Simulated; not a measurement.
PBE against PBE0 for [InCl3]+, multiplicity 2. Each level is taken at its own relaxed geometries (where no basis is named, def2-TZVP with def2 ECPs; DFT functionals carry a dispersion term only where D3 is named).

The structure compared is the lowest at PBE0 among those that both levels reach and that pass the checks made (modes over 15 cm⁻¹, clear bonding, no singlet with degenerate open orbitals and, where defined, T1 under 0.022 for singlets or 0.03 for open shells and <S²> within 0.1 of the pure value). Its geometry at PBE0:

```xyz
4

In    -0.2481     0.2176    -0.2436
Cl     1.9766    -0.5266     0.0767
Cl    -0.1384    -1.0867     1.7293
Cl    -1.5900     1.3956    -1.5625
```
Charge +1, spin multiplicity 2.

```
quantity                                 PBE   PBE0  PBE − PBE0
-------------------------------------  -----  -----  ----------
shortest Cl–In bond (Å)                2.242  2.220      +0.022
longest Cl–In bond (Å)                 2.394  2.368      +0.027
highest mode (cm⁻¹)                      433    459         -26
harmonic zero-point energy (kcal/mol)   1.83   1.95       -0.12
```

The ab initio and DFT runs are unrestricted. Only some starts were tried; other isomers or loose complexes may lie lower. Modes are matched by rank, not by symmetry. 

PBE0 is itself an approximate functional, so these are differences between two approximations. Differences are taken before rounding.
Like structures have the same bonds, angles within 12° and torsions within 30°; open shells and d-metal species must also agree within 0.045 Å and 12 % in the top mode, and such a diatomic may not be both longer by over 0.015 Å and stiffer by over 3 % at one level, to screen out the grossest mismatches of electronic state.
Spin–orbit coupling is left out, which matters for heavy atoms.
Bonds are judged by distance (1.2 times the sum of covalent radii, 1.32 for bridging hydrogen, 1.5 where pieces are held stiffly; atoms across a flat four-ring of two O, N, S or halogen bridges, and doubly bridged s-block atoms, are not joined).
